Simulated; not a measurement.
Molecule: pyrazole, C₃H₄N₂ (charge 0, singlet). 
Geometry from a B3LYP-D3(BJ)/def2-TZVP optimisation:
```xyz
9

C     -0.7384     0.9406    -0.0018
C     -1.0775    -0.4274     0.0514
N      0.0004    -1.2019     0.0361
N      1.0299    -0.3398    -0.0267
C      0.6375     0.9556    -0.0515
H     -1.3984     1.7901    -0.0037
H     -2.0566    -0.8757     0.0999
H      1.9675    -0.7000    -0.0494
H      1.3452     1.7654    -0.1011
```
Charge 0, spin multiplicity 1.

Basis-set convergence of Hartree-Fock and CCSD correlation energies (hartree) with the program. Cores are frozen in the correlated levels unless marked. No spin-orbit coupling. Non-relativistic.

| basis | functions | E(HF) | E(corr, CCSD) |
|---|---|---|---|
| cc-pVDZ | 90 | -224.81449 | -0.74804 |
| cc-pVTZ | 206 | -224.87334 | -0.89489 |
| cc-pVQZ | 395 | -224.88877 | -0.94259 |
| cc-pV5Z | 675 | -224.89252 | -0.95837 |

Extrapolating the two largest sets (X = 4 and 5) as X^-3: E(corr) = (125·(-0.95837) - 64·(-0.94259))/61 = -0.9749 Eh, an estimate of the basis-set limit. The largest set recovers 98.3 % of it, the smallest 76.7 %.
